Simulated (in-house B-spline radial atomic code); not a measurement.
Response and correlation of Pa73+

Closed shell [Ne] 3s2 3p6. Computed with an all-electron radial atomic-structure program (B-spline basis): Dirac-Hartree-Fock, relativistic RPA (time-dependent Dirac-Hartree-Fock) for the response and second-order many-body perturbation theory for correlation, no-pair Dirac-Coulomb Hamiltonian, finite nucleus.

Command:
```bash
python run_mb.py task.json out
```
Settings (nuclear radius in fm, box in bohr, cutoff in hartree):
```
basis_form          2
Z                   91
core_configuration  [Ne] 3s2 3p6
rms_radius          5.69952
mass_number         231
speed_of_light      137.036
box_radius          1.438
lmax                7
intervals           54
virtual_cutoff      207025.0
```

Time taken, with all properties: 1.1 s on 1 thread of AMD EPYC 9R45, with other jobs on the host.

```json
{"multipole (bohr³, bohr⁵, bohr⁷)": "dipole", "uncoupled": "0.0015123", "coupled RPA": "0.0014922"}
{"multipole (bohr³, bohr⁵, bohr⁷)": "quadrupole", "uncoupled": "1.4089e-05", "coupled RPA": "1.4496e-05"}
{"multipole (bohr³, bohr⁵, bohr⁷)": "octupole", "uncoupled": "7.2905e-07", "coupled RPA": "?"}
```

Question: What is the coupled octupole polarisability?

Answer: 8.7357e-07 atomic units, +20 % against the uncoupled value.

Question: Which subshells carry the dipole polarisability?

Answer: 3p3/2 83.2 %, 3p1/2 15.2 %, 3s1/2 1.0 %.

Question: What does the dipole shielding factor come to?

Answer: The dipole shielding factor is 0.198, against the exact N/Z = 18/91 = 0.198 of the non-relativistic theorem.

Dipole polarisability at imaginary frequency:

```tsv
u (Eh)	α(iu) (bohr³)
0	0.001492
31.8	0.0006704
95.5	0.0002355
191	0.0001155
318	6.313e-05
637	2.414e-05
1270	7.92e-06
3180	1.487e-06
```

Question: What dispersion coefficients follow for two such ions (the dispersion part alone)?

Answer: C6 = (3/π)∫α(iu)²du = 5.194e-05 hartree·bohr⁶ and C8 = 4.527e-06 hartree·bohr⁸.

Lowest J = 1 odd-parity excitations:

| energy (eV) | oscillator strength | leading channel | weight |
| --- | --- | --- | --- |
| 332.04 | 0.0124 | 3p3/2 → d3/2 | 0.988 |
| 590.53 | 0.458 | 3p3/2 → d5/2 | 0.982 |
| 1342.2 | 0.677 | 3p1/2 → d3/2 | 0.998 |
| 3847.5 | 0.412 | 3p3/2 → s1/2 | 1.0 |
| 4485.7 | 0.126 | 3p3/2 → d3/2 | 0.994 |
| 4572 | 1.68 | 3p3/2 → d5/2 | 0.994 |
| 4818.6 | 0.0643 | 3p1/2 → s1/2 | 0.999 |
| 5239.6 | 0.29 | 3s1/2 → p1/2 | 0.995 |

Second-order correlation energy by the highest angular momentum of the excited pair (hartree): s -0.03397, p -0.2179, d -0.6926, f -0.139, g -0.05267, h -0.01911, i -0.008585, k -0.004413.

Question: What is the second-order correlation energy at the partial-wave limit?

Answer: The listed waves sum to -1.1682 hartree; extrapolating the increments as (l + 1/2)⁻⁴ gives -1.1773 hartree, -1.78 eV per electron.
